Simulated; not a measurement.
The gradient vanishes at this geometry of CH6OSi2 (drawn as O=C([SiH3])[SiH3]) (point group C2v).

```xyz
10

O      0.2809    -1.2467    -1.4362
C      0.1037    -0.4601    -0.5294
Si    -1.7276    -0.1976     0.0717
Si     1.6757     0.4278     0.1942
H     -2.2450    -1.5140     0.5229
H     -1.7969     0.7850     1.1849
H     -2.5147     0.2924    -1.0878
H      1.3147     1.3518     1.3013
H      2.3119     1.1860    -0.9124
H      2.5976    -0.6247     0.6907
```
Charge 0, spin multiplicity 1.

Question: Minimum or saddle, according to PBE0/def2-TZVP, restricted?

Answer: Saddle of order 2, 81i, 51i cm⁻¹. Modes (cm⁻¹): 81i, 51i, 157, 273, 317, 405, 495, 517, 659, 699, 834, 904 (the lowest ones). The lowest imaginary mode moves mainly H9, H5, H7, H10, H8. Stepping along it and relaxing lowers the energy by 0.68 kcal/mol: the bonds are kept (that point against this one: another conformation, H–Si–C–O torsions 19/21/100/102/141/143° against 59/60/180°), and the point group is then C2 (minimum).
